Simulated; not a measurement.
B2O5H4. Charge 0, multiplicity 1. Geometry PBE-D4/def2-SVP, basis def2-TZVP.

```xyz
11

B     1.4855   -0.6629   -0.7570
B    -1.1328    0.7799    0.6654
O     0.1105   -0.4814   -0.8802
O    -0.9843   -0.3028    1.5931
O    -2.0454   -0.6093    0.5646
O     2.3267    0.3002   -0.3354
O    -0.2834    0.8982   -0.4621
H    -1.6686    1.8346    0.9351
H     1.8144    1.1162   -0.1484
H    -1.4787   -1.0981   -0.1039
H     1.8561   -1.7746   -1.0714
```

```csv
run,HOMO (eV),LUMO (eV)
A,-9.48,-1.52
B,-8.94,-2.15
C,-7.77,-2.94
D,-7.37,-3.28
E,-9.19,-1.73
```

B3LYP takes the VWN-RPA correlation. The structure holds 2 bonds between oxygen atoms, so isomers without such links may lie far lower. Another isomer (singlet) lies 5.14 eV lower at PBE0-D4/def2-TZVP; other spin states weren't run for this one.

The runs used B3LYP, PBE, PBE0, r2SCAN, r2SCAN0. Estimate which is which.

A r2SCAN0 (25 % exact exchange); B B3LYP (20 % exact exchange); C r2SCAN (0 % exact exchange); D PBE (0 % exact exchange); E PBE0 (25 % exact exchange). Exact exchange lowers occupied and raises empty levels; among semilocal functionals meta-GGAs tend to open the gap a little, and such runs are hard to tell apart. The gap grows from 4.09 eV (PBE) to 7.96 eV (r2SCAN0).

Timing: 5 timed runs behind this (inputs of 11 atoms) took 2.8 to 5.5 s of wall time each (median 3.5 s), on 4 threads of Arm Neoverse V2. For example: PBE-D4/def2-TZVP single point, 2.8 s; PBE0-D4/def2-TZVP single point, 3.5 s. This isn't a like-for-like benchmark. The hosts were shared, so the times are rough. The program was a development build.
